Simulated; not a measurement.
Reactions of `[SiH3]S`.

Calculated with an electronic-structure code (gas phase, PBE0-D4/def2-TZVP geometries, no zero-point term in ΔE). CBS: MP2 limit from def2 TZ/QZ plus the TZ coupled-cluster correction, frozen cores. This one scheme is used for every species, atoms too. Double bonds are as drawn, so ΔE can hold a change between cis and trans. DFT in def2-TZVPP. Open shells (•) are unrestricted, without spin–orbit coupling. Spin–orbit coupling would lower the free atoms: a little for Cl, F. One conformer a species, not always the lowest.

```
                                                             reaction  CCSD(T)/CBS(def2) (kJ/mol)
                    `[SiH3]S` + `OC(O)(O)O` → `OC(O)(O)O[SiH3]` + H₂S                         -27
                                           `[SiH3]S` → H₂S + `[SiH2]`                         290
        `[SiH3]S` + `B/C=C\[SiH](N)F` → `B/C=C/[SiH3]` + `N[SiH](F)S`                         -13
                                 `[SiH3]S` + Cl• → `[SiH3][S]`• + HCl                           ?
`[SiH3]S` + `O[Si](F)(Cl)O[SiH3]` → `F[Si](Cl)(O[SiH3])O[SiH3]` + H₂S                         -53
                                  `[SiH3]S` + F• → `[SiH3][S]`• + H–F                        -199
                        `[SiH3]S` + `N[SiH3]` → `[SiH3]N[SiH3]` + H₂S                           ?
                                   `[SiH3]S` + H• → `[SiH3][S]`• + H₂                           ?
                                      `[SiH3]S` → `[SH]`• + `[SiH3]`•                         384
                               `[SiH3]S` + `[OH]`• → `[SiH2]S`• + H₂O                        -130
```

Task: Fill in the missing values. (Best estimate.)

Result: The calculation gave: `[SiH3]S` + Cl• → `[SiH3][S]`• + HCl: -53.3 kJ/mol; `[SiH3]S` + `N[SiH3]` → `[SiH3]N[SiH3]` + H₂S: -1.0 kJ/mol; `[SiH3]S` + H• → `[SiH3][S]`• + H₂: -63.3 kJ/mol.

Largest T1 diagnostic: 0.016, for `[SiH2]S`•.

Wall times of runs on species here (2 to 13 atoms): PBE0-D4/def2-TZVPP single point (21 runs), 0.05 to 11 s each on 2 to 4 threads, plus one NVIDIA H100 GPU for 2 of the runs; PBE0-D4/def2-TZVP vibrational analysis (17 runs), 0.15 s to 3.2 min each on 2 to 4 threads. They ran on various AMD EPYC and Arm Neoverse processors (where recorded). Some hosts and some GPUs were shared with other jobs. The program was a development build.
